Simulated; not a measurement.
Results of a calculation; reference values are marked as such.
The aluminium ion Al2+, 11 electrons, occupied as [Ne] 3s0.75 4s0.25 (fractional occupations, a model configuration). Level of theory: Dirac Kohn-Sham, PBEsol, spin-unpolarised, spherical densities, finite nucleus; Fermi nuclear charge, rms radius 3.061 fm (a radial shooting solver on a logarithmic mesh with Libxc functionals).

Unscreened Slater integrals over Kohn-Sham orbitals (hartree). Large and small components are both included. Empty in this configuration: 3p1/2.

integral             value
F0(4s1/2,4s1/2)    0.17687
F0(4s1/2,3s1/2)    0.22218
G0(4s1/2,3s1/2)   0.016264
F0(4s1/2,2p3/2)    0.25020
G1(4s1/2,2p3/2)  0.0091087
F0(4s1/2,2p1/2)    0.25024
G1(4s1/2,2p1/2)  0.0091035
F0(4s1/2,3p1/2)    0.21672
G1(4s1/2,3p1/2)   0.024984
F0(3s1/2,3s1/2)    0.41216
F0(3s1/2,2p3/2)    0.54559
G1(3s1/2,2p3/2)   0.040542
F0(3s1/2,2p1/2)    0.54578
G1(3s1/2,2p1/2)   0.040489
F0(3s1/2,3p1/2)    0.38073
G1(3s1/2,3p1/2)    0.25162
F0(2p3/2,2p3/2)     1.5338
F2(2p3/2,2p3/2)    0.69911
F0(2p3/2,2p1/2)     1.5367
G2(2p3/2,2p1/2)    0.69958
F0(2p3/2,3p1/2)    0.48264
G2(2p3/2,3p1/2)   0.032032
F0(2p1/2,2p1/2)     1.5395
F0(2p1/2,3p1/2)    0.48282
G0(2p1/2,3p1/2)   0.033474
F0(3p1/2,3p1/2)    0.35598

The calculation behind this needed 0.09 s of wall time on one thread (processor not recorded).
